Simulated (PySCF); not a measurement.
**Effect of structural changes**

Computed with quadratic response CAM-B3LYP/aug-cc-pVDZ first hyperpolarisability, Taylor convention, gas phase (PySCF 2.14.0). Geometry: PBE0-D3(BJ)/def2-SVP.

Each molecule in one low-energy conformer.

Problem. How does the norm of the vector part βᵢ = ⅓ Σⱼ (βᵢⱼⱼ + βⱼᵢⱼ + βⱼⱼᵢ) of the static first hyperpolarisability change along this series?
- CC(C)c1ccccn1 (H on C replaced by iPr)
- O=Cc1ccccn1 (H on C replaced by CHO)
- CC(=O)c1ccccn1 (H on C replaced by COCH3)
- COCc1ccccn1 (H on C replaced by CH2OCH3)
- CS(=O)(=O)c1ccccn1 (H on C replaced by SO2CH3)
- CSc1ccccn1 (H on C replaced by SCH3)

Solution. 
| molecule | static β vector norm (au) | static β HRS (au) | S1 (eV) |
| --- | --- | --- | --- |
| CC(C)c1ccccn1 | 88 | 36 | 5.04 |
| O=Cc1ccccn1 | 172 | 80 | 3.70 |
| CC(=O)c1ccccn1 | 137 | 78 | 3.77 |
| COCc1ccccn1 | 165 | 67 | 5.10 |
| CS(=O)(=O)c1ccccn1 | 153 | 58 | 5.00 |
| CSc1ccccn1 | 411 | 180 | 4.78 |

The norm of the vector part βᵢ = ⅓ Σⱼ (βᵢⱼⱼ + βⱼᵢⱼ + βⱼⱼᵢ) of the static first hyperpolarisability is lowest for CC(C)c1ccccn1 and highest for CSc1ccccn1.

Cost: 6 timed runs behind this (inputs of 13 to 20 atoms) took 38 s to 1.7 min of wall time each (median 82 s), on one thread of various AMD EPYC, Arm Neoverse and Intel Xeon processors. The hosts were shared, so the times are rough.
